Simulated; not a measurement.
The numbers below are computed, except where a source is named.
All-electron atom: La8+ in [Kr] 4d(3/2: 3, 5/2: 6) 5s2 5p(1/2: 2, 3/2: 0) (not the ground configuration). Level of theory: Dirac Kohn-Sham, PBE, spin-unpolarised, spherical densities, finite nucleus; Fermi nuclear charge, rms radius 4.855 fm (a radial shooting solver on a logarithmic mesh with Libxc functionals).

Unscreened Slater integrals over Kohn-Sham orbitals (eV). Large and small components are both included. Empty in this configuration: 5p3/2.

integral,value
"F0(5p1/2,5p1/2)",16.343
"F0(5p1/2,5s1/2)",16.868
"G1(5p1/2,5s1/2)",11.673
"F0(5p1/2,4d5/2)",19.897
"G3(5p1/2,4d5/2)",1.9990
"F0(5p1/2,4d3/2)",19.935
"G1(5p1/2,4d3/2)",1.9877
"F0(5p1/2,5p3/2)",16.089
"G2(5p1/2,5p3/2)",8.7260
"F0(5s1/2,5s1/2)",17.467
"F0(5s1/2,4d5/2)",20.999
"G2(5s1/2,4d5/2)",2.5476
"F0(5s1/2,4d3/2)",21.042
"G2(5s1/2,4d3/2)",2.4798
"F0(5s1/2,5p3/2)",16.579
"G1(5s1/2,5p3/2)",11.222
"F0(4d5/2,4d5/2)",32.619
"F2(4d5/2,4d5/2)",16.680
"F4(4d5/2,4d5/2)",11.190
"F0(4d5/2,4d3/2)",32.805
"F2(4d5/2,4d3/2)",16.765
"G2(4d5/2,4d3/2)",16.741
"G4(4d5/2,4d3/2)",11.232
"F0(4d5/2,5p3/2)",19.394
"F2(4d5/2,5p3/2)",6.2480
"G1(4d5/2,5p3/2)",1.8380
"G3(4d5/2,5p3/2)",1.8332
"F0(4d3/2,4d3/2)",32.996
"F2(4d3/2,4d3/2)",16.857
"F0(4d3/2,5p3/2)",19.430
"F2(4d3/2,5p3/2)",6.1903
"G1(4d3/2,5p3/2)",1.8015
"G3(4d3/2,5p3/2)",1.8008
"F0(5p3/2,5p3/2)",15.852
"F2(5p3/2,5p3/2)",8.6465

Cost: the calculation behind this took 0.19 s on one thread (processor not recorded).
